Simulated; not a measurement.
Species: the zinc ion Zn3+. Configuration: [Ne] 3s2 3p5.5 3d9 4d0.5 (fractional occupations, a model configuration). Calculated with a radial shooting solver on a logarithmic mesh with Libxc functionals: scalar-relativistic Kohn-Sham, MS2 meta-GGA, spin-polarised, spherical densities, finite nucleus; open shells are filled with parallel spins first; meta-GGA in the generalised Kohn-Sham scheme; Fermi nuclear charge, rms radius 3.9283 fm.

X-ray form factor f0, the Fourier transform of the density (f0(0) = 27):

sin(theta)/lambda (1/angstrom)  f0 (electrons)
0.05                                    26.685
0.1                                     25.855
0.15                                    24.717
0.2                                     23.398
0.25                                    21.952
0.3                                     20.424
0.4                                     17.354
0.5                                     14.579
0.6                                     12.287
0.8                                      9.159
1                                        7.443
1.25                                     6.266
1.5                                      5.456
2                                        4.040

Time and hardware: the run behind this took 0.13 s of wall time on one thread (processor not recorded).
